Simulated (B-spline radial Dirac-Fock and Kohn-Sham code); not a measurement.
In the model described below, an L1 (2s) vacancy in Rn⁺, [Xe] 4f14 5d10 6s2 6p5, lives for 0.044 fs, which corresponds to a natural width of 15.1 eV. Out of 1000 such holes, about 115 decay by emitting a photon, 743 by a Coster-Kronig transition that moves the hole within the L shell, and the rest by ordinary Auger emission. The strongest X-ray line is Lβ3 (L1-M3) at 14518.2 eV, with 34 % of the radiative rate. The strongest electron group is L1-L3M5 near 426 eV, with 33 % of the non-radiative rate. The Coster-Kronig yields by final subshell (the deeper hole where both stay in the shell) are L2 0.056, L3 0.686. Independent-particle models tend to overestimate Coster-Kronig rates.

The computed values come from a radial B-spline solver: a relativistic independent-particle model: LDA orbitals of the hole state, radiative multipoles to third order, Auger rates from the Coulomb interaction with a continuum orbital, Dirac-Fock energies.
